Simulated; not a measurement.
Pa68+, 23 electrons, occupied as [Ar] 3d5. Method: Dirac Kohn-Sham, relativistic LDA (MacDonald-Vosko exchange, VWN5 correlation), spin-unpolarised, spherical densities, finite nucleus; open shells fill j = l - 1/2 first; Fermi nuclear charge, rms radius 5.6995 fm; computed with a radial shooting solver on a logarithmic mesh with Libxc functionals.

Radial electron density D(r) = 4 pi r^2 rho(r):

r (bohr)  D(r) (e/bohr)
0.001999          50.02
0.002236          56.68
0.002521          64.44
0.00282           72.20
0.003179          80.97
0.003585          90.07
0.004009          98.66
0.004521          107.7
0.005056          115.7
0.005701          123.5
0.006428          130.0
0.00719           134.6
0.008106          137.7
0.009067          138.6
0.01022           137.5
0.01153           134.6
0.01289           130.6
0.01454           126.1
0.01626           122.5
0.01833           120.5
0.02067           121.6
0.02312           125.9
0.02607           133.9
0.02939           144.3
0.03287           154.2
0.03706           162.5
0.04146           165.4
0.04674           161.6
0.0527            150.5
0.05895           135.5
0.06646           118.5
0.07434           105.9
0.08382           99.31
0.0945            100.4
0.1057            105.5
0.1192            109.8
0.1333            107.6
0.1503            95.85
0.1695            75.78
0.1895            53.86
0.2137            32.31
0.239             17.28
0.2695            7.415
0.3039            2.602
0.3399           0.8008
0.3832           0.1783
0.4286          0.03425
0.4833         0.004345
0.5449        0.0003912

D(r) has 3 maxima, at r = 0.00907, 0.0415, 0.122 bohr, and minima at 0.0188, 0.0872 bohr, inside which lie 2.09, 11.20 electrons.

The run behind this took 0.06 s (wall time) on one thread (processor not recorded).
